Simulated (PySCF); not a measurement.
These 2 structures share the formula C7H12N2. Method used: PySCF, PBE0-D3(BJ)/def2-SVP geometry optimisation, gas phase. Energies are electronic, without zero-point or thermal terms, for one conformer each. No frequencies were run at this level. Point groups hold within 0.08 Å.

Task: Rank from lowest to highest electronic energy at this level (kcal/mol).
A. `[CH2:1]=[CH:2][N:3]1[CH2:4][CH2:5][CH2:6][N:7]1[CH:8]=[CH2:9]` with C1–C2–N3–C4 -23°, C6–N7–C8–C9 138°, C2–N3–C4–C5 -145°, N3–C4–C5–C6 23°, C4–C5–C6–N7 -37°, C5–C6–N7–C8 -91°
B. `[H]/[N:9]=[CH:8]/[CH2:7]/[CH:6]=[C:4](\[CH2:3][N:2]=[CH2:1])[CH3:5]` with C1–N2–C3–C4 124°, N2–C3–C4–C5 61°, C4–C6–C7–C8 80°, C6–C7–C8–N9 -116°

Result: B (0.0), A (5.4).

As drawn, the lower has a C=N bond and an N–H bond, which the higher lacks; the higher has an N–N linkage, which the lower lacks.

| SMILES | E (Eh) | E rel (kcal/mol) | dipole (D) | point group | A, B, C (MHz) |
| --- | --- | --- | --- | --- | --- |
| [H]/N=C/C/C=C(/C)CN=C | -382.68374 | 0.0 | 1.58 | C1 | 1865, 1382, 877.7 |
| C=CN1CCCN1C=C | -382.67507 | 5.4 | 2.46 | C1 | 2177, 1554, 1113 |

Cost: of two timed runs behind this (PBE0-D3(BJ)/def2-SVP geometry optimisation; inputs of 21 atoms), the shorter took 1.8 min of wall time and the longer 2.9 min, on one thread of Intel Xeon 6975P-C (where recorded). Some hosts were shared with other jobs, which can slow a run.
